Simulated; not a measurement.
```yaml
crystal:
  periodic: [false, false, false]
  atoms:
    - {symbol: Si, position_ang: [-0.723109, 1.397473, -0.654772]}
    - {symbol: C, position_ang: [-0.416973, -0.350878, -0.072457]}
    - {symbol: Si, position_ang: [1.186530, -1.006565, -0.765546]}
    - {symbol: Ga, position_ang: [-0.433418, -0.386910, 1.900260]}
    - {symbol: H, position_ang: [-1.118989, 1.429578, -2.088876]}
    - {symbol: H, position_ang: [-1.810916, 2.051241, 0.130798]}
    - {symbol: H, position_ang: [0.509320, 2.211905, -0.479791]}
    - {symbol: H, position_ang: [-1.237389, -0.987197, -0.422781]}
    - {symbol: H, position_ang: [1.242625, -0.872119, -2.248158]}
    - {symbol: H, position_ang: [2.332767, -0.255498, -0.186330]}
    - {symbol: H, position_ang: [1.362156, -2.447714, -0.430071]}
    - {symbol: H, position_ang: [-1.487855, -1.284834, 2.635173]}
    - {symbol: H, position_ang: [0.595262, 0.501538, 2.682552]}
basis:
  gaussian: {orbitals: x2c-TZVPPall, final_grid: {core_spheres: 5, valence_spheres: 4, degree: 11}, nuclear_model: gaussian, point_charges: [{charge: -1.00, position_ang: [5.000, -0.665, 0.743]}]}
hamiltonian: {xc: {name: r2SCAN0}, dispersion: d3bjatm}
output: {forces: true}
```

```sh
$ dft run in.yaml --threads 4 --pin off --events-out ev --progress --plain --max-ram 10444MiB
```

It prints (some lines left out):

```
Functional definition: r2SCAN0
1720 factors; their error is unknown
mean field evaluation 1: about -69858.1066 eV, gradient 5.3e1 eV
mean field evaluation 2: about -69851.3551 eV, gradient 7.1e1 eV
mean field evaluation 4: about -69864.0050 eV, gradient 1.4e0 eV
mean field evaluation 8: about -69863.9746 eV, gradient 1.5e-1 eV
mean field evaluation 16: about -69864.1830 eV, gradient 7.8e-5 eV
mean field -69864.18302462 eV, -2567.4613705107 hartree, gradient 8.0e-5 eV, S^2 0.000000; 0 other end points of the search recorded, 0 dependent functions left out
reference -69864.18303592 eV, -2567.4613709259 hartree; 37, 37 occupied and 252, 252 virtual orbitals, 1720 factors
Total energy: -69864.29713252 eV, -2567.4655638988 hartree
Relativity: scalar
Atom 0 at    -0.723109     1.397473    -0.654772 Å, force     0.278497    -0.295048     0.191020 eV/Å
Atom 1 at    -0.416973    -0.350878    -0.072457 Å, force    -0.472597     0.099034    -0.022904 eV/Å
Atom 2 at     1.186530    -1.006565    -0.765546 Å, force     0.942576     0.058805     0.321430 eV/Å
Atom 3 at    -0.433418    -0.386910     1.900260 Å, force     0.325967     0.087470    -0.173646 eV/Å
Atom 4 at    -1.118989     1.429578    -2.088876 Å, force    -0.010170     0.031476     0.089083 eV/Å
Atom 5 at    -1.810916     2.051241     0.130798 Å, force     0.004724     0.023277    -0.082597 eV/Å
Atom 6 at     0.509320     2.211905    -0.479791 Å, force    -0.172738     0.005089    -0.040605 eV/Å
Atom 7 at    -1.237389    -0.987197    -0.422781 Å, force     0.038385     0.119695     0.150935 eV/Å
Atom 8 at     1.242625    -0.872119    -2.248158 Å, force    -0.191961    -0.043130     0.016829 eV/Å
Atom 9 at     2.332767    -0.255498    -0.186330 Å, force    -0.181199    -0.104799    -0.106162 eV/Å
Atom 10 at     1.362156    -2.447714    -0.430071 Å, force    -0.188092     0.102430    -0.079673 eV/Å
Atom 11 at    -1.487855    -1.284834     2.635173 Å, force     0.125381     0.107138    -0.103341 eV/Å
Atom 12 at     0.595262     0.501538     2.682552 Å, force    -0.334206    -0.182588    -0.115532 eV/Å
Dipole moment:     0.340814    -0.141770     0.077019 e Å
```

Run time 7 s (4 threads of an Arm Neoverse V2 on a shared host); peak host memory 1.1 GiB.
